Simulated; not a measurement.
Abstraction of F: C3H4BF + C2H3F2 → C3H4B + C2H3F3

Species: C3H4BF `C#CB(C)F`, singlet; C2H3F2 `[CH2]C(F)F`, doublet; C3H4B `C#C[B]C`, doublet; C2H3F3 (1,1,2-trifluoroethane) `FCC(F)F`, singlet. A radical takes F: the energy is the difference in strength between the B–F bond broken and the C–F bond made.

Shapes, held fixed at every level: PBE0-D4/def2-TZVP. Flexible molecules stand in one conformer, not always the lowest. Programs: an electronic-structure code. The zero-point and thermal change to 298 K, harmonic and unscaled (PBE0-D4/def2-TZVP), is +4.4 kJ/mol.

```csv
level,kind,ΔH(298 K) (kJ/mol),core time (sum over the molecules)
HF/def2-SVP,Hartree–Fock,+239.2,–
HF/def2-TZVPP,Hartree–Fock,+237.9,–
PBE0-D4/def2-TZVPP,global hybrid,+208.4,20 s
r2SCAN0-D4/def2-TZVPP,global hybrid,+219.1,45 s
wB97M-V/def2-TZVPP,range-separated hybrid,+222.2,2 min
wB97X-V/def2-TZVPP,range-separated hybrid,+217.2,89 s
B2PLYP/def2-TZVPP,double hybrid,+222.2,58 s
```

B2PLYP/def2-TZVPP gives ΔH(298 K) = +222.2 kJ/mol; the levels span +208.4 to +239.2. The median of the levels is +222.2. No measured value is set beside it here. Spin contamination: C3H4B (⟨S²⟩ up to 0.91). Open shells run unrestricted. Core time is wall time times threads, on shared x86 and Arm servers, and rough.

Timing: 32 timed runs behind this (inputs of 7 to 9 atoms) took 1.6 s to 3.9 min of wall time each (median 6.3 s), on 2 threads of AMD EPYC 7R13 (where recorded), plus one NVIDIA H100 GPU for 2 of the runs. Some hosts and some GPUs were shared with other jobs. The program was a development build.
